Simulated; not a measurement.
Nudged elastic band run: ClF2GeH3O

Input file:

```yaml
crystal:
  periodic: [false, false, false]
  atoms:
    - { symbol: Ge, position_ang: [-0.397774, -0.255342, 0.00863] }
    - { symbol: O, position_ang: [-0.721404, -0.284738, 1.73622] }
    - { symbol: H, position_ang: [-0.301524, 0.524985, 2.12542] }
    - { symbol: F, position_ang: [1.282406, 0.364871, -0.136834] }
    - { symbol: Cl, position_ang: [-1.570657, 1.18668, -1.075913] }
    - { symbol: H, position_ang: [-0.444533, -1.65787, -0.612011] }
    - { symbol: F, position_ang: [0.942154, 1.849728, 1.895033] }
    - { symbol: H, position_ang: [1.346432, 1.411386, 1.145755] }
basis:
  gaussian: { orbitals: def2-SVP }
hamiltonian:
  xc: pbe
  dispersion: d4
neb:
  order_check: false
  images: 5
  f_tol: 0.03
  max_iterations: 60
  spring: { min: 2.0, max: 10.0 }
  final_atoms:
    - { symbol: Ge, position_ang: [0.3611319, 0.17298546, -0.17950019] }
    - { symbol: O, position_ang: [-0.54510897, 0.12627335, 2.14441116] }
    - { symbol: H, position_ang: [-1.30451775, 0.73160303, 2.02071732] }
    - { symbol: F, position_ang: [1.16020668, 0.31693792, -1.73154862] }
    - { symbol: Cl, position_ang: [-1.46635526, 1.30065613, -0.51755419] }
    - { symbol: H, position_ang: [0.2768866, -1.3333326, 0.08566284] }
    - { symbol: F, position_ang: [1.4830914, 1.1061195, 0.80583611] }
    - { symbol: H, position_ang: [0.16976539, 0.7184572, 2.45827557] }
  initial_path:
    images:
      - { positions_ang: [[-0.397774, -0.255342, 0.00863], [-0.721404, -0.284738, 1.73622], [-0.301524, 0.524985, 2.12542], [1.282406, 0.364871, -0.136834], [-1.570657, 1.18668, -1.075913], [-0.444533, -1.65787, -0.612011], [0.942154, 1.849728, 1.895033], [1.346432, 1.411386, 1.145755]] }
      - { positions_ang: [[-0.25284716, -0.1831832, 0.01435216], [-0.47461174, -0.15882593, 1.87135156], [-0.4902836, 0.27018743, 2.24779306], [1.39519819, 0.26133351, -0.26689398], [-1.42859728, 1.33538238, -0.99368099], [-0.49120866, -1.56795704, -0.54555117], [0.83904587, 1.82552333, 1.44443258], [1.03840437, 1.35723953, 1.31449677]] }
      - { positions_ang: [[-0.10792033, -0.11102439, 0.02007432], [-0.22781947, -0.03291387, 2.00648313], [-0.67904319, 0.01538986, 2.37016612], [1.50799037, 0.15779601, -0.39695395], [-1.28653755, 1.48408476, -0.91144898], [-0.53788432, -1.47804409, -0.47909133], [0.73593774, 1.80131865, 0.99383216], [0.73037675, 1.30309306, 1.48323854]] }
      - { positions_ang: [[0.03700651, -0.03886559, 0.02579647], [0.01897279, 0.0929982, 2.14161469], [-0.86780279, -0.23940771, 2.49253919], [1.62078256, 0.05425852, -0.52701393], [-1.14447783, 1.63278714, -0.82921697], [-0.58455997, -1.38813113, -0.4126315], [0.63282961, 1.77711398, 0.54323174], [0.42234912, 1.24894658, 1.6519803]] }
      - { positions_ang: [[0.14504831, 0.03175143, -0.04263575], [-0.16905446, 0.10408991, 2.14254685], [-1.01337444, 0.08426254, 2.33526523], [1.46725726, 0.14181832, -0.92852549], [-1.25177031, 1.52207681, -0.72532938], [-0.29741112, -1.36986495, -0.24653339], [0.91625021, 1.55344915, 0.63076653], [0.33815455, 1.07211679, 1.92074539]] }
      - { positions_ang: [[0.2530901, 0.10236845, -0.11106797], [-0.35708172, 0.11518163, 2.143479], [-1.1589461, 0.40793278, 2.17799127], [1.31373197, 0.22937812, -1.33003706], [-1.35906278, 1.41136647, -0.62144178], [-0.01026226, -1.35159877, -0.08043527], [1.1996708, 1.32978433, 0.71830132], [0.25395997, 0.895287, 2.18951048]] }
      - { positions_ang: [[0.3611319, 0.17298546, -0.17950019], [-0.54510897, 0.12627335, 2.14441116], [-1.30451775, 0.73160303, 2.02071732], [1.16020668, 0.31693792, -1.73154862], [-1.46635526, 1.30065613, -0.51755419], [0.2768866, -1.3333326, 0.08566284], [1.4830914, 1.1061195, 0.80583611], [0.16976539, 0.7184572, 2.45827557]] }
```

Launched with:

```bash
$ dft run input.yaml --threads 2 --pin off --max-ram 3072MiB --backend cpu --events-out ev --progress --plain --runs-dir out
```

Output, in part (warnings, iteration lines, the closing report on the highest movable image, with atoms numbered from 0):

```
NEB end point (image 0): max|allowed force component| = 2.559e-2 eV/Å (the criterion of neb.relax_end_points is 1.000e-2)
NEB end point (image 6): max|allowed force component| = 9.060e-3 eV/Å (the criterion of neb.relax_end_points is 1.000e-2)
NEB iter   1: max|band force component| = 1.279e2 eV/Å  barrier→ = 29.2195 eV  barrier← = 29.3770 eV  Δτ_max = 0.2000 Å  (192 SCF iters)
NEB iter   2: max|band force component| = 4.400e1 eV/Å  barrier→ = 6.2519 eV  barrier← = 6.4094 eV  Δτ_max = 0.2000 Å  (168 SCF iters)
NEB iter   3: max|band force component| = 2.090e1 eV/Å  barrier→ = 2.8665 eV  barrier← = 3.0240 eV  Δτ_max = 0.2000 Å  (153 SCF iters)
NEB iter   4: max|band force component| = 8.172e0 eV/Å  barrier→ = 1.1125 eV  barrier← = 1.2700 eV  Δτ_max = 0.1429 Å  (167 SCF iters)
NEB iter   5: max|band force component| = 3.998e0 eV/Å  barrier→ = 0.9172 eV  barrier← = 1.0747 eV  Δτ_max = 0.1901 Å  (147 SCF iters)
NEB iter   6: max|band force component| = 1.408e0 eV/Å  barrier→ = 0.7821 eV  barrier← = 0.9396 eV  Δτ_max = 0.1935 Å  (152 SCF iters)
NEB iter   7: max|band force component| = 8.743e-1 eV/Å  barrier→ = 0.7389 eV  barrier← = 0.8964 eV  Δτ_max = 0.1295 Å  (151 SCF iters)
NEB iter   8: max|band force component| = 6.835e-1 eV/Å  barrier→ = 0.6952 eV  barrier← = 0.8527 eV  Δτ_max = 0.1976 Å  (142 SCF iters)
NEB iter   9: max|band force component| = 9.863e-1 eV/Å  barrier→ = 0.6424 eV  barrier← = 0.7999 eV  Δτ_max = 0.1016 Å  (146 SCF iters)
NEB iter  10: max|band force component| = 3.843e-1 eV/Å  barrier→ = 0.6094 eV  barrier← = 0.7669 eV  CI = image 3  Δτ_max = 0.2000 Å  (142 SCF iters)
NEB iter  11: max|band force component| = 4.749e-1 eV/Å  barrier→ = 0.7545 eV  barrier← = 0.9120 eV  CI = image 3  Δτ_max = 0.1004 Å  (156 SCF iters)
NEB iter  12: max|band force component| = 3.946e-1 eV/Å  barrier→ = 0.7466 eV  barrier← = 0.9041 eV  CI = image 3  Δτ_max = 0.0452 Å  (140 SCF iters)
NEB iter  13: max|band force component| = 1.350e-1 eV/Å  barrier→ = 0.7387 eV  barrier← = 0.8962 eV  CI = image 3  Δτ_max = 0.0304 Å  (139 SCF iters)
NEB iter  14: max|band force component| = 6.543e-2 eV/Å  barrier→ = 0.7380 eV  barrier← = 0.8955 eV  CI = image 3  Δτ_max = 0.0247 Å  (138 SCF iters)
NEB iter  15: max|band force component| = 6.206e-2 eV/Å  barrier→ = 0.7375 eV  barrier← = 0.8950 eV  CI = image 3  Δτ_max = 0.0243 Å  (140 SCF iters)
NEB iter  16: max|band force component| = 4.335e-2 eV/Å  barrier→ = 0.7369 eV  barrier← = 0.8944 eV  CI = image 3  Δτ_max = 0.0253 Å  (138 SCF iters)
NEB iter  17: max|band force component| = 2.619e-2 eV/Å  barrier→ = 0.7365 eV  barrier← = 0.8940 eV  CI = image 3  Δτ_max = 0.0000 Å  (281 SCF iters)
Total energy: -76535.04069598 eV, -2812.6108682636 hartree
Atom 0 at     0.056973     0.124124    -0.006401 Å, force    -0.004922     0.005917     0.005839 eV/Å
Atom 1 at    -0.010022     0.027605     1.963059 Å, force    -0.018079     0.008877     0.024612 eV/Å
Atom 2 at    -0.915964    -0.020031     2.329032 Å, force     0.009603    -0.004021    -0.014991 eV/Å
Atom 3 at     1.644623    -0.029169    -0.716787 Å, force     0.003259     0.003099    -0.006106 eV/Å
Atom 4 at    -1.387813     1.414312    -0.977262 Å, force    -0.002722    -0.001741    -0.000160 eV/Å
Atom 5 at    -0.514359    -1.302524    -0.226961 Å, force     0.006864     0.007145    -0.001490 eV/Å
Atom 6 at     0.826897     1.797265     0.916938 Å, force    -0.000451    -0.018135    -0.011523 eV/Å
Atom 7 at     0.434764     1.128118     1.804682 Å, force     0.006449    -0.001141     0.003820 eV/Å
Dipole moment:    -0.522593    -0.280625     0.527935 e Å
```

The forces met the threshold. Another band between the same ends (5 images) ends at a top of the same energy, where a vibrational analysis finds 1 clearly imaginary mode. The orbitals stay closed-shell, which can raise the energy where a bond breaks towards radicals; this wasn't checked here.

Final band (atoms are numbered from 1 in the order of the input):

| image | path coordinate (Å) | energy (kcal/mol) | Ge1–O2 (Å) | F7–H8 (Å) | Ge1–F7 (Å) |
| --- | --- | --- | --- | --- | --- |
| 0 | 0.00 | 0.0 | 1.76 | 0.96 | 3.13 |
| 1 | 1.34 | 7.0 | 1.80 | 0.95 | 3.27 |
| 2 | 2.47 | 9.1 | 1.83 | 0.96 | 2.69 |
| 3 | 3.18 | 17.0 | 1.97 | 1.18 | 2.06 |
| 4 | 3.71 | 10.0 | 2.21 | 1.61 | 1.84 |
| 5 | 4.49 | 3.3 | 2.55 | 1.87 | 1.78 |
| 6 | 5.96 | -3.6 | 2.49 | 2.15 | 1.76 |

The run took 2.3 min on 2 threads of Arm Neoverse V2, on a shared host, peak memory 0.16 GiB.
